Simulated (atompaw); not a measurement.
**Which change was made? (Cm, PAW (atompaw))**

- Element: Cm (Z = 96)
- Generator: atompaw 4.2.0.5
- Type: PAW
- Functional: PBE
- Relativity: scalar-relativistic
- Frozen core: [Xe] 4f14 5d10
- Valence charge: 18
- Reference configuration: 5f7 6s2 6p6 6d1 7s2 7p0
- Partial waves: 6s (bound): rc 1.65 bohr; 7s (bound): rc 2.70 bohr; 6p (bound): rc 2.35 bohr; 7p (bound, empty): rc 2.55 bohr; 6d (bound): rc 2.90 bohr; 6d channel at 0.65 Ry: rc 2.90 bohr; 5f (bound): rc 2.90 bohr; 5f channel at 4.65 Ry: rc 2.90 bohr
- Local potential: bessel scheme, radius 2.15 bohr
- Core correction: smooth core density matched at 2.65 bohr
- Augmentation charge: sinc compensation charge, radius 2.20 bohr; PAW radius 2.90 bohr; waves and projectors: custom polynom2 7 10 vanderbiltortho

Cutoffs, loose and tight: the cutoffs (Ry, on a coarse ladder) from which the occupation-weighted sum of valence levels, in a spherical-Bessel basis at the reference potential, stays within 10 and 1 mRy of its value at 400 Ry. They see the waves, projectors and local potential, not the compensation charge or the core.

The base gives: outcome: generated; cutoff, loose: 30 Ry; cutoff, tight: 55 Ry; bound ghosts: none.

Q: After one change the result is: outcome: generated; cutoff, loose: 40 Ry; cutoff, tight: 80 Ry; bound ghosts: none. Which change was it?
A. wave 5f (bound): rc 2.90 bohr becomes 5f (bound): rc 1.84 bohr
B. wave 5f (bound): rc 2.90 bohr becomes 5f (bound): rc 2.50 bohr
C. wave 5f (bound): rc 2.90 bohr becomes 5f (bound): rc 2.20 bohr

A: B. The others give: wave 5f (bound): rc 2.90 bohr becomes 5f (bound): rc 1.84 bohr → outcome: generated; cutoff, loose: 120 Ry; cutoff, tight: 300 Ry; bound ghosts: none | wave 5f (bound): rc 2.90 bohr becomes 5f (bound): rc 2.20 bohr → outcome: generated; cutoff, loose: 25 Ry; cutoff, tight: 100 Ry; bound ghosts: none.

Cost: 4 timed runs behind this needed 13 to 14 s of wall time each, on one thread (processor not recorded).
